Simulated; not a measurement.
The numbers below are computed, except where a source is named.
The cobalt ion Co2+, 25 electrons, occupied as [Ne] 3s2 3p5 3d7 4s1 (not the ground configuration). Code: a radial shooting solver on a logarithmic mesh with Libxc functionals. Model: Dirac Kohn-Sham, PBE, spin-unpolarised, spherical densities, finite nucleus; open shells fill j = l - 1/2 first; Fermi nuclear charge, rms radius 3.7875 fm.

Normalised radial functions P(r) = r R(r) (large component), r in bohr:

r,3d3/2
0.002119,0.0000
0.002759,0.0000
0.003592,0.0000
0.004677,0.0000
0.006091,0.0000
0.007931,0.0001
0.01033,0.0002
0.01345,0.0005
0.01751,0.0010
0.0228,0.0020
0.02969,0.0042
0.03866,0.0084
0.05034,0.0168
0.06555,0.0326
0.08535,0.0614
0.1111,0.1111
0.1447,0.1916
0.1884,0.3119
0.2454,0.4740
0.3195,0.6644
0.416,0.8493
0.5374,0.9768
0.6998,1.0057
0.9112,0.9147
1.186,0.7323
1.545,0.5113
2.012,0.3044
2.62,0.1476
3.411,0.0544
4.441,0.0140
5.783,0.0022
7.531,0.0002

3d3/2: eigenvalue -34.369 eV, 0 radial nodes, <r> = 0.948 bohr, 90 % of the charge inside 1.61 bohr.

Run time: the run behind this took 0.1 s (wall time) on one thread (processor not recorded).
